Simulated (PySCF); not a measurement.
**Unknown compound**

An unknown has the formula C₅H₁₂O₂Si. Its calculated NMR data are:

¹H NMR (400 MHz, computed): δ 4.81 (s, 3H), 2.27 (m, 2H), 2.20 (m, 1H), 0.98 (d, 6H).

¹³C{¹H} NMR (computed): δ 180.3 (C), 47.3 (CH2), 28.2 (CH), 24.0 (CH3, 2C).

- PBE0/pcSseg-1 with gauge-including orbitals
- geometry from GFN2-xTB
- code: PySCF 2.14.0 with density-fitted response routines
- one conformer, relativity neglected, averaged over atoms made equivalent by symmetry, fast rotation or ring inversion, in vacuum

References, each an isolated molecule treated in the same way: TMS for ¹H (σref 31.72) and ¹³C (σref 186.93).

Which of these isomers gave the spectra?
A. CC(C)CC(=O)O[SiH3]
B. CC[SiH]1OCCCO1
C. CC/C=C\CO[SiH2]O
D. CO[SiH](OC)C1CC1

Results:

A. 

The formula gives 1 degree of unsaturation (no ring in the answer). 4 carbon signals for 5 carbons: some carbons are equivalent by symmetry or fast rotation. Carbon types of the structure: 1 × C, 1 × CH, 1 × CH2, 2 × CH3, leaving 3 H on heteroatoms. δC 180.3: carbonyl carbon. δC 47.3: sp3 CH2 α to a carbonyl; the adjacent C=O deshields it moderately. δC 28.2: sp3 CH; aliphatic region, no heteroatom directly attached. δH 2.27: hydrogen on an sp3 CH2 α to a carbonyl; α to C=O. δH 0.98: hydrogen on a methyl carbon; far from electronegative atoms and π systems.

The others: CC[SiH]1OCCCO1 would give 7 signals for carbon-bound and other non-exchanging H, not 4; CO[SiH](OC)C1CC1 would give 3 carbon signals, not 4; CC/C=C\CO[SiH2]O would give 5 carbon signals, not 4.

Shifts are as computed. Against solution values, carbons near 30 ppm lie about +3 ppm off and those near 130 ppm about +5 ppm. Of 1211 compounds with measured shifts, 218 miss one by over three times the rms of a fit or turn the order of signals round; such compounds aren't used in these exercises. Multiplicities follow the n + 1 count of equivalent neighbours, as no J values were calculated; m marks all less simple cases, F and P coupling included.

Run times: 4 timed runs behind this (PBE0/pcSseg-1 NMR shielding; inputs of 20 atoms) needed 51 s to 2.7 min of wall time each, on one thread of various Arm Neoverse and Intel Xeon processors. The hosts were shared with other jobs, which can slow a run.
